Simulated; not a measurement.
Values are calculated unless marked as measured or tabulated.
Ionisation ladder of xenon, from Xe I to Xe VII. Each ion is in the ground configuration listed by NIST, and IE = E(next ion) - E(this ion). Level of theory: scalar-relativistic Kohn-Sham, BLYP, spin-polarised, spherical densities, finite nucleus; open shells are filled with parallel spins first (spin-orbit coupling, left out, can overturn this in heavy ions); Fermi nuclear charge, rms radius 4.7859 fm (a radial shooting solver on a logarithmic mesh with Libxc functionals).

species      configuration  E (hartree)  IE, Delta-SCF (eV)  -e(HOMO) (eV)     HOMO  IE, NIST (eV)       kind  error (eV)
Xe I                  [Xe]  -7447.71678              12.192          8.053       5p         12.130       exp.      +0.063
Xe II    [Kr] 4d10 5s2 5p5  -7447.26872              21.008         16.483  5p down         20.975  semi-emp.      +0.033
Xe III   [Kr] 4d10 5s2 5p4  -7446.49670              30.481         25.652  5p down          31.05  semi-emp.      -0.569
Xe IV    [Kr] 4d10 5s2 5p3  -7445.37654              43.084         37.738    5p up           42.2       exp.      +0.884
Xe V     [Kr] 4d10 5s2 5p2  -7443.79322              54.078         48.531    5p up           54.1  semi-emp.      -0.022
Xe VI    [Kr] 4d10 5s2 5p1  -7441.80588              65.384         59.711    5p up          66.70       exp.      -1.319
Xe VII       [Kr] 4d10 5s2  -7439.40305              92.760         86.316       5s           91.6  semi-emp.      +1.160

Reference values: NIST Atomic Spectra Database (exp. = measured, semi-emp. = semi-empirical, theory = theoretical value adopted there). Errors are taken from the NIST values before rounding. The ionisation energy per charge of the ion left behind rises most, in proportion, at Xe VII ([Kr] 4d10 5s2), from 10.897 to 13.251 eV. Against the entries that are not theoretical the mean signed error is 0.0 % and the largest +2.1 %. Open shells are spherical and high-spin; term and fine-structure splittings are not resolved. Spin-orbit splitting is averaged out at the scalar-relativistic level.

Run times: 8 timed runs behind this needed 0.22 to 3.8 s of wall time each (median 0.23 s), on one thread (processor not recorded).
